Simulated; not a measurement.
Reaction (formal exchange of groups at a B–Si bond): `B[Si](O)(F)Cl` + `OC1CC1` → `BC1CC1` + `O[Si](O)(F)Cl`

Gas-phase electronic energies from the program, PBE0-D4/def2-TZVP geometries. CCSD(T)/CBS adds triple-zeta CCSD(T) − MP2 to the extrapolated MP2 energy (def2 sets, frozen cores). This one scheme is used for every species. Functionals use def2-TZVPP. B3LYP here is the variant with VWN-RPA as its local correlation; programs differ in this. Each species was taken in one conformer, which may not be the lowest.

```
             level  ΔE (eV)  difference from CCSD(T)/CBS
            PBE-D4    -2.34                         0.23
         r2SCAN-D4    -2.55                         0.02
           PBE0-D4    -2.42                         0.15
           ωB97X-V    -2.43                         0.14
           ωB97M-V    -2.54                         0.03
            B2PLYP    -2.55                         0.02
               PBE    -2.33                         0.24
            r2SCAN    -2.55                         0.02
             B3LYP    -2.45                         0.12
     HF/def2-TZVPP    -2.54                         0.03
    MP2/def2-TZVPP    -2.69                        -0.12
SCS-MP2/def2-TZVPP    -2.61                        -0.04
CCSD(T)/def2-TZVPP    -2.54                         0.03
     HF/def2-QZVPP    -2.56                         0.01
SCS-MP2/def2-QZVPP    -2.63                        -0.06
    CCSD/CBS(def2)    -2.56                         0.01
       CCSD(T)/CBS    -2.57                            0
```

Largest T1 diagnostic among the species: 0.011.

From PBE to PBE0 (25 % exact exchange), in def2-TZVPP and without D4, ΔE moves by −0.09 eV.

CCSD(T)/CBS has its own doubt, a few kJ/mol and more with outer-core shells, so smaller differences from it don't rank the levels.

Wall-clock times of runs on species here (7 to 11 atoms): PBE-D4/def2-TZVPP single point (4 runs), 1.2 to 3.4 s each; wB97X-V/def2-TZVPP single point (4 runs), 3.2 to 11 s each; MP2/def2-QZVPP single point (3 runs), 9.5 to 28 s each; PBE0-D4/def2-TZVP vibrational analysis (3 runs), 50 s to 2.6 min each. They ran on 2 to 4 threads of various AMD EPYC, Arm Neoverse and Intel Xeon processors. The hosts were shared, so the times are rough. The program was a development build.
